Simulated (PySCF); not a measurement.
**Two-component Hartree-Fock for Cf⁸⁷⁺ (californium, charge +87)**

Start: [Ne] 3s1; 3s1/2 filled at m_j = +1/2. Calculated with PySCF 2.14 in an uncontracted even-tempered set (17 s from 39 bohr⁻², ratio 2.4; 15 p from 51 bohr⁻², ratio 2.4; 4 d from 160 bohr⁻², ratio 2.6; 4 f from 240 bohr⁻², ratio 2.6): generalised Hartree-Fock with the X2C-1e Hamiltonian and a Gaussian nucleus; one run each with spin-orbit coupling (SO) switched off, then screened by Boettger's factors.

| spinor shell | electrons | ε, spin-free (eV) | ε, screened SO (eV) | weight of nominal j (screened SO) | rms radius, screened SO (bohr) |
| --- | --- | --- | --- | --- | --- |
| 1s1/2 | 2 | -145214.0 | -145125.8 | 1.000 | 0.0138 |
| 2s1/2 | 2 | -35029.6 | -35007.3 | 1.000 | 0.0553 |
| 2p1/2 | 2 | -30170.8 | -34227.2 | 1.000 | 0.0460 |
| 3s1/2 | 1 | -14303.3 | -14299.2 | 1.000 | 0.134 |

(1) Where does 2p3/2 lie, and what is the 2p spin-orbit splitting (screened SO)?

```csv
quantity,spin-free,screened SO
E (hartree),-21512.80187,-21615.37259
M_J,1/2,1/2
⟨J²⟩,0.750,0.750
⟨L²⟩,0.000,0.133
⟨S²⟩,0.750,0.883
```

Each row is a mean over spinors that exchange with the open shell spreads, by up to 31.641 eV (1s1/2).

Breit and QED terms are absent; they matter most for the inner s and p1/2 levels.

Densities and radii are taken from the X2C orbitals without a picture-change correction, which distorts them close to the nucleus.

Without spin-orbit coupling the j labels of p, d and f shells carry no meaning; the spin-free column gives the mean over the occupied spinors of each nl shell.

Results:

(1) At -28818.5 eV, 5408.7 eV above 2p1/2.
